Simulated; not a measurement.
Results at the PBE0-D4/def2-TZVP geometry: size of the dipole moment (B3LYP/def2-TZVPP) 2.53 D; HOMO–LUMO gap (PBE/def2-TZVPP) 5.43 eV; HOMO energy (PBE/def2-TZVPP) -6.50 eV.

Each molecule was computed in one conformer, which needn't be the lowest.

Problem. Which molecule gave them?
A. `[SiH3][CH2][GaH][SH]`
B. `COC(O)Br`
C. `[AlH2][O]C[SiH3]`
D. `BC(C)=S`

Solution. B. The others give `BC(C)=S`: 2.64, 3.00, -6.35; `[AlH2][O]C[SiH3]`: 0.94, 4.51, -6.36; `[SiH3][CH2][GaH][SH]`: 1.79, 4.41, -6.43.

B3LYP here is the variant with VWN-RPA as its local correlation; programs differ in this.

Wall-clock times of runs on species here: PBE0-D4/def2-TZVP vibrational analysis (3 runs), 2.1 to 3.6 min each. They ran on 2 to 4 threads of Arm Neoverse V1 or Arm Neoverse V2. Shared hosts; development build.
